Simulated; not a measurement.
The geometry has C3v symmetry (within 0.05 Å) and had no frequency check at the DFT level, so a distortion to lower symmetry isn't ruled out.

Z-matrix (Å, degrees):
```
B
N 1 1.5414
B 2 1.5858 1 109.82
H 3 1.2203 2 112.29 1 180.00
N 1 1.5858 2 109.27 3 180.00
H 5 1.0305 1 111.21 2 180.00
N 1 1.5859 2 109.27 3 -60.00
H 7 1.0305 1 111.20 2 179.98
N 1 1.5859 2 109.27 3 60.00
H 9 1.0305 1 111.19 2 -179.98
B 2 1.5859 1 109.81 5 -60.00
H 11 1.2203 2 112.29 1 179.99
B 2 1.5859 1 109.81 5 60.00
H 13 1.2203 2 112.29 1 -179.99
B 7 1.5861 8 106.92 1 -122.17
H 15 1.2275 7 111.47 8 -54.21
N 15 1.5424 16 114.81 7 120.53
H 17 1.0282 15 110.29 16 55.42
B 9 1.5861 10 106.92 1 122.17
H 19 1.2275 9 111.47 10 54.21
N 19 1.5424 20 114.81 9 -120.53
H 21 1.0282 19 110.29 20 -55.42
B 5 1.5862 6 106.91 1 122.17
H 23 1.2275 5 111.47 6 54.23
N 23 1.5424 24 114.80 5 -120.53
H 25 1.0282 23 110.29 24 -55.43
B 5 1.5862 6 106.91 23 115.65
H 27 1.2275 5 111.47 6 -54.23
N 27 1.5424 28 114.80 5 120.53
H 29 1.0282 27 110.29 28 55.43
B 7 1.5862 8 106.91 15 -115.66
H 31 1.2275 7 111.47 8 54.25
N 31 1.5423 32 114.79 7 -120.53
H 33 1.0282 31 110.29 32 -55.43
B 9 1.5862 10 106.91 19 115.66
H 35 1.2275 9 111.47 10 -54.25
N 35 1.5423 36 114.79 9 120.53
H 37 1.0282 35 110.29 36 55.43
N 27 1.5962 28 108.86 5 -117.67
H 39 1.0303 27 110.87 28 52.92
H 39 1.0303 40 103.19 27 116.03
N 23 1.5962 24 108.86 5 117.67
H 42 1.0303 23 110.87 24 -52.92
H 42 1.0303 43 103.19 23 -116.03
N 35 1.5962 36 108.87 9 -117.68
H 45 1.0303 35 110.88 36 52.90
H 45 1.0303 46 103.19 35 116.03
B 33 1.5974 34 103.37 31 -117.74
H 48 1.2273 33 110.00 34 -60.72
H 48 1.2335 49 112.92 33 -122.84
B 37 1.5974 38 103.37 35 117.74
H 51 1.2273 37 110.00 38 60.72
H 51 1.2335 52 112.92 37 122.84
B 25 1.5975 26 103.37 23 -117.72
H 54 1.2273 25 110.01 26 -60.68
H 54 1.2335 55 112.92 25 -122.84
```
Charge 0, spin multiplicity 1.

**Question.** Give the HOMO–LUMO gap, HOMO and vertical ionisation energy (Delta-SCF) at the level PBE-D3(BJ)/def2-SVP run with an electronic-structure code.

**Answer.** 
| Quantity | Result |
|---|---|
| HOMO–LUMO gap | 4.32 eV |
| HOMO | -5.42 eV |
| vertical ionisation energy (Delta-SCF) | 7.41 eV |
